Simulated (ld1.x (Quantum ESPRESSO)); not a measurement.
## holmium (Ho): ultrasoft pseudisation with BP86, scalar-relativistic reference atom.

```json
{
  "Element": "holmium (Ho)",
  "Generator": "ld1.x (Quantum ESPRESSO) 7.5",
  "Type": "ultrasoft",
  "Functional": "BP86",
  "Relativity": "scalar-relativistic",
  "Frozen core": "[Xe]",
  "Valence charge": "13",
  "Reference configuration": "4f10 5d1 6s2 6p0",
  "Partial waves": "6s (bound): rcut 2.95, rcutus 3.70 bohr; 6s channel at 0.65 Ry: rcut 2.95, rcutus 3.70 bohr; 6p (bound, empty): rcut 3.65, rcutus 4.05 bohr; 6p channel at 0.45 Ry: rcut 3.65, rcutus 4.05 bohr; 5d (bound): rcut 2.55, rcutus 3.35 bohr; 5d channel at 4.35 Ry: rcut 2.55, rcutus 3.35 bohr; 4f (bound): rcut 1.00, rcutus 1.30 bohr; 4f channel at -0.1 Ry: rcut 1.00, rcutus 1.30 bohr",
  "Local potential": "all-electron potential smoothed inside 1.10 bohr (lloc = -1)",
  "Core correction": "none",
  "Augmentation charge": "PSQ, radius 0.80 bohr"
}
```

All-electron outer shells of the reference configuration (BP86, scalar-relativistic, ld1.x):

```
shell  level (eV)  outermost node (bohr)  outermost maximum (bohr)
   5s      -54.51                   0.61                      1.13
   5p      -29.23                   0.66                      1.28
   4f       -9.46                      –                      0.52
   6s       -4.48                   1.52                      3.22
   5d       -2.33                   0.74                      1.91
   6p       -1.41                   1.84                      4.46
```

(1) Is a potential produced?

## Answers

(1) No. ld1.x (Quantum ESPRESSO) 7.5 stopped with "find_q: problem finding q": no Bessel wave vectors were found that match the logarithmic derivative at the chosen radius.

Run time: the run behind this lasted 0.19 s of wall time on one thread (processor not recorded).
